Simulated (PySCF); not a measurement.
## What settings do to a single point of [PbI2]2+

The sound run of [PbI2]2+ (singlet) uses PySCF 2.14.0, RKS BP86, Pb def2-SVP with ECP60, I def2-SVP with ECP28; non-relativistic Hamiltonian with scalar-relativistic core potentials where named; density fitting; no spin-orbit coupling, grid (50, 194), threshold 1e-8 Eh and 55 cycles, at the relaxed geometry:

```xyz
3

Pb    0.0000    0.0000    0.0000
I     0.0000    0.0000    2.6831
I     0.0000    0.0000   -2.6831
```

There Pb1 has a Mulliken charge of 0.93 e and the dipole about the centre of mass is 0.00 D. Each run below changes one thing and starts from free metal ions and neutral atoms unless it says otherwise; with 55 cycles, smearing, a level shift and second-order steps follow where DIIS fails, and their cycles count. Energy shifts count from the sound run.

```
                             change    outcome  cycles  energy shift (eV)  largest force component (eV/Å)  charge on Pb1 (e)  dipole about the centre of mass (D)
spin (2S) set to 1, limit 81 cycles    refused       –                  –                               –                  –                                    –
             all coordinates × 0.94  converged       9               0.29                            2.03               0.84                                 0.00
```

Problem. One further run converged with energy shift (eV) -0.12, largest force component (eV/Å) 0.00, charge on Pb1 (e) 0.93, dipole about the centre of mass (D) 0.00. Which change was it?
A. grid (30, 86)
B. start from a density of up to 30 smeared cycles (not counted)
C. cycle limit 3

Solution. A.

Problem. And the other changes listed?

Solution. 
| change | outcome | cycles | energy shift (eV) | largest force component (eV/Å) | charge on Pb1 (e) | dipole about the centre of mass (D) |
| --- | --- | --- | --- | --- | --- | --- |
| start from a density of up to 30 smeared cycles (not counted) | converged | 7 | 0.0000 | 0.00 | 0.93 | 0.00 |
| cycle limit 3 | not converged | 3 | – | – | – | – |

Forces carry noise of the integration grid, about 0.01 to 0.03 eV/Å.

The gap of the closed shell is small, and it wasn't tested for a lower spin-broken solution at this geometry.

Time and hardware: 6 of the runs behind this (PySCF; inputs of 3 atoms; 1 unconverged or failed) lasted 0.5 to 6.1 s of wall time each (median 2.5 s), on 2 threads of Arm Neoverse V2. The hosts were shared with other jobs.
